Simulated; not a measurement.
Isolated molecules relaxed with PBE0-D4/def2-TZVP; ΔE leaves out vibrations. CBS: MP2 limit from def2 TZ/QZ plus the TZ coupled-cluster correction, frozen cores. Functionals use def2-TZVPP. One conformer a species, not always the lowest.

`[CH3][Al]([OH])[AlH2]` + `[SiH3]SS` → `[AlH2][S][SiH3]` + `[CH3][Al]([OH])[SH]`  (redistribution)

`[CH3][Al]([OH])[AlH2]`:

```xyz
10

C     0.767   -1.427   -0.979
Al    0.200   -0.161    0.393
O     0.787   -0.499    1.961
Al   -1.324    1.911   -0.011
H     1.396   -2.216   -0.560
H    -0.094   -1.900   -1.464
H     1.333   -0.926   -1.772
H     0.588    0.034    2.728
H    -2.913    1.851    0.143
H    -0.739    3.335   -0.439
```

`[SiH3]SS`:

```xyz
7

Si    0.515   -0.644   -0.586
S    -0.067    1.416   -0.475
S    -1.583    1.181    0.907
H    -0.635   -1.479   -1.009
H     1.011   -1.103    0.735
H     1.605   -0.708   -1.594
H    -0.845    1.336    2.022
```

`[AlH2][S][SiH3]`:

Cartesian coordinates in Å:
```
Al 1.268 1.305 0.340
S 0.338 0.367 -1.393
Si -0.961 -0.988 -0.363
H 0.824 0.827 1.781
H 2.346 2.425 0.063
H -1.703 -1.739 -1.404
H -1.924 -0.258 0.500
H -0.189 -1.939 0.476
```

`[CH3][Al]([OH])[SH]`:

```xyz
9

C    -0.712    0.339   -1.145
Al    0.123   -0.020    0.566
O    -0.580    0.582    1.984
S     1.966   -1.188    0.772
H    -0.039    0.893   -1.806
H    -0.975   -0.589   -1.661
H    -1.623    0.928   -1.019
H    -0.228    0.447    2.862
H     2.067   -1.393   -0.553
```

```
             level  ΔE (eV)
           PBE0-D4    -2.90
           r2SCANh    -3.08
         CAM-B3LYP    -3.00
RPA@PBE/def2-TZVPP    -2.90
     CCSD/def2-SVP    -3.20
  CCSD(T)/def2-SVP    -3.18
    MP2/def2-TZVPP    -3.21
    MP2/def2-QZVPP    -3.20
```

(1) What does CCSD(T)/CBS give? (An estimate is asked.)

(2) What do rigid-rotor, harmonic-oscillator terms from PBE0-D4/def2-TZVP frequencies (298.15 K, 1 bar) make of the CCSD(T)/CBS value? (Estimate.)

Largest T1 diagnostic among the species: 0.012.

Results:

(1) The program gave: -3.04 eV. The listed levels differ from it by 0.14, -0.04, 0.04, 0.14, -0.16, -0.14, -0.17, -0.16 eV.

(2) The calculation gave: ΔZPE = +0.03 eV, ΔH = -3.02 eV, ΔS = -10 J/(mol·K), ΔG = -2.99 eV. Modes under 50 cm⁻¹ make the entropy rough.

At CCSD(T), def2-SVP lies −0.14 eV from the extrapolated value and def2-TZVPP −0.01 eV. From PBE to PBE0 (25 % exact exchange), in def2-TZVPP and without D4, ΔE moves by −0.14 eV.

CCSD(T)/CBS has its own doubt, a few kJ/mol and more with outer-core shells, so smaller differences from it don't rank the levels.

Wall times of runs on species here (7 to 10 atoms): CCSD(T)/def2-SVP single point (4 runs), 1.1 to 3.9 s each; PBE0-D4/def2-TZVPP single point (4 runs), 2.4 to 5.5 s each; MP2/def2-QZVPP single point (4 runs), 13 to 26 s each; CCSD(T)/def2-TZVPP single point (4 runs), 20 to 96 s each; PBE0-D4/def2-TZVP relaxation (4 runs), 21 s to 3.6 min each; PBE0-D4/def2-TZVP vibrational analysis (4 runs), 71 s to 2.7 min each. They ran on 2 threads of Arm Neoverse V1 or Intel Xeon at 2.8 GHz (where recorded). Some hosts were shared, and the program was a development build.
